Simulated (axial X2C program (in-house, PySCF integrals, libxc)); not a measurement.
**Ω levels of FmF²⁺ from open-shell CI on f11 s0**

Calculated with an axial X2C code built on PySCF integrals: two-component X2C with atomic mean-field Coulomb terms (Gaunt term off), basis Fm dyall-v3z, F dyall-v3z (cores contracted in-house). Orbitals come from Hartree–Fock averaged over the configuration Fm f11 s0; CI then distributes these electrons over the f, s shells of Fm.

R = 1.895 Å (near the minimum of the configuration average).

Active spinors (ω > 0):

```
shell    ω  ε (eV)                    character
    f  5/2  -29.65                    100% Fm f
    f  3/2  -29.43                    100% Fm f
    f  1/2  -29.03                     97% Fm f
    f  7/2  -27.56                    100% Fm f
    f  5/2  -27.42                    100% Fm f
    f  3/2  -27.16                     99% Fm f
    f  1/2  -26.89                     97% Fm f
    s  1/2  -12.53  82% Fm s, 11% Fm d, 4% Fm p
```

Lowest levels of this model:

```json
{"Ω": "1/2", "energy (cm⁻¹)": "0", "g∥": "1.20", "configuration": "100% f11"}
{"Ω": "3/2", "energy (cm⁻¹)": "58", "g∥": "3.59", "configuration": "100% f11"}
{"Ω": "5/2", "energy (cm⁻¹)": "147", "g∥": "5.96", "configuration": "100% f11"}
{"Ω": "7/2", "energy (cm⁻¹)": "227", "g∥": "8.31", "configuration": "100% f11"}
{"Ω": "9/2", "energy (cm⁻¹)": "283", "g∥": "10.69", "configuration": "100% f11"}
{"Ω": "11/2", "energy (cm⁻¹)": "392", "g∥": "13.11", "configuration": "100% f11"}
{"Ω": "13/2", "energy (cm⁻¹)": "813", "g∥": "15.53", "configuration": "100% f11"}
{"Ω": "15/2", "energy (cm⁻¹)": "2077", "g∥": "17.85", "configuration": "100% f11"}
{"Ω": "9/2", "energy (cm⁻¹)": "10254", "g∥": "10.32", "configuration": "100% f11"}
{"Ω": "7/2", "energy (cm⁻¹)": "10698", "g∥": "7.78", "configuration": "100% f11"}
{"Ω": "5/2", "energy (cm⁻¹)": "11343", "g∥": "5.38", "configuration": "100% f11"}
{"Ω": "3/2", "energy (cm⁻¹)": "11661", "g∥": "3.14", "configuration": "100% f11"}
{"Ω": "1/2", "energy (cm⁻¹)": "11889", "g∥": "1.06", "configuration": "100% f11"}
{"Ω": "11/2", "energy (cm⁻¹)": "12273", "g∥": "12.53", "configuration": "100% f11"}
{"Ω": "3/2", "energy (cm⁻¹)": "12832", "g∥": "3.05", "configuration": "100% f11"}
{"Ω": "5/2", "energy (cm⁻¹)": "12836", "g∥": "5.56", "configuration": "100% f11"}
{"Ω": "7/2", "energy (cm⁻¹)": "12903", "g∥": "7.82", "configuration": "100% f11"}
{"Ω": "1/2", "energy (cm⁻¹)": "12910", "g∥": "0.64", "configuration": "100% f11"}
{"Ω": "9/2", "energy (cm⁻¹)": "13055", "g∥": "10.16", "configuration": "100% f11"}
{"Ω": "1/2", "energy (cm⁻¹)": "13313", "g∥": "1.62", "configuration": "100% f11"}
{"Ω": "3/2", "energy (cm⁻¹)": "13642", "g∥": "3.78", "configuration": "100% f11"}
{"Ω": "5/2", "energy (cm⁻¹)": "13946", "g∥": "5.73", "configuration": "100% f11"}
{"Ω": "11/2", "energy (cm⁻¹)": "13982", "g∥": "11.61", "configuration": "100% f11"}
{"Ω": "7/2", "energy (cm⁻¹)": "14029", "g∥": "7.70", "configuration": "100% f11"}
{"Ω": "9/2", "energy (cm⁻¹)": "14189", "g∥": "9.64", "configuration": "100% f11"}
{"Ω": "13/2", "energy (cm⁻¹)": "14368", "g∥": "14.29", "configuration": "100% f11"}
```

g∥ is the magnitude of 2⟨Lz + ge Sz⟩ for the +Ω component.

**Question.** From Ω and g∥ of the lowest level, whose 2⟨Lz + ge Sz⟩ is positive, find ⟨Sz⟩ and ⟨Lz⟩ (ge = 2.0023).

**Answer.** Ω = ⟨Lz⟩ + ⟨Sz⟩ = 1/2 and ⟨Lz⟩ + ge⟨Sz⟩ = 0.600, so ⟨Sz⟩ = 0.10 and ⟨Lz⟩ = 0.40.

Occupations of the active spinors in the lowest level by ω, shell by shell in order of energy: -7/2: 0.84; -5/2: 0.98 0.41; -3/2: 0.95 0.78; -1/2: 0.99 0.40 0.00; 1/2: 0.98 0.65 0.00; 3/2: 0.95 0.62; 5/2: 0.99 0.52; 7/2: 0.93. The leading determinant has weight 0.34 among 447.

This point took 2 s on 1 thread of Arm Neoverse V1, on a shared host.

Dynamic correlation is missing, so gaps between terms are too wide and other configurations may lie lower; the lowest level listed is that of this model, not necessarily the ground state. At most 4 roots were kept for each Ω > 0 (twice that for Ω = 0) within 2.2 eV of the lowest, so higher up levels can be missing between those listed; levels with Ω > 0 are doubly degenerate and listed once, Ω = 0 levels singly. States that fill the shells left empty in the average are placed too high.
